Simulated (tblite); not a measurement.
Q: Write Cartesian coordinates for `[CH2]CSCC#CC` [radical] as optimised with GFN2-xTB. (Doublet state.)

A: 
```xyz
16
C6H9S angstrom
C      2.6495    0.0654   -0.8914
C      1.8405    0.7316    0.0759
S      1.4983   -0.4829    1.5415
C      0.1782   -1.5001    0.7691
C     -0.9776   -0.7095    0.4368
C     -1.8875    0.0270    0.1734
C     -3.0159    0.8703   -0.1502
H      3.7129   -0.0005   -0.7569
H      2.2035   -0.5694   -1.6352
H      2.3314    1.5525    0.5907
H      0.8380    0.9956   -0.2521
H      0.6009   -1.9823   -0.1140
H     -0.0639   -2.2555    1.5182
H     -3.3454    0.6785   -1.1711
H     -2.7304    1.9184   -0.0616
H     -3.8402    0.6697    0.5335
```

Any rigid rotation of these coordinates is as good. Atoms count from 1 in this order. The C–S distances run from 1.837 Å (S3–C4, drawn single) to 1.934 Å (C2–S3, drawn single), a spread of 0.097 Å. The 4 C–C bonds span 1.200 Å (C5≡C6, drawn triple) to 1.445 Å (C6–C7, drawn single), a spread of 0.245 Å. C1 (carbon bonded to C and 2 H) is almost planar (angles 120.7°, 120.4° and 117.5°, sum 358.5°, 0.08 Å off the plane of its three neighbours). Of the pairs four or more bonds apart, C5···H11 is among the closest relative to their van der Waals radii: 2.58 Å, 89 % of the sum of Bondi's values.

Bonds between heavy atoms (Å): C1–C2 1.426, C2–S3 1.934, S3–C4 1.837, C4–C5 1.439, C5≡C6 1.200, C6–C7 1.445.

Computed geometry: GFN2-xTB, gas phase. This method treats the open shell by occupation alone, without spin polarisation.

Point group: C1 (no symmetry element, even within 0.4 Å). Its lowest GFN2-xTB frequency is 3 cm⁻¹, too small to tell a flat minimum from a shallow saddle. Torsions: H–C1–C2–S3 -82° and 84°, C1–C2–S3–C4 -79°, C2–S3–C4–C5 -62°. 3 starts were optimised and ended at 0.00, 0.14 and 2.13 kcal/mol (GFN2-xTB); the lowest of these is shown.

One conformer stands for the species.

Wall time of the runs with 16 atoms in the input: GFN2-xTB harmonic vibrations run, 0.49 s; GFN2-xTB geometry optimisation, 0.6 s. They ran on one thread of Arm Neoverse V1. Each time covers all that its run computed. The hosts were shared with other jobs.
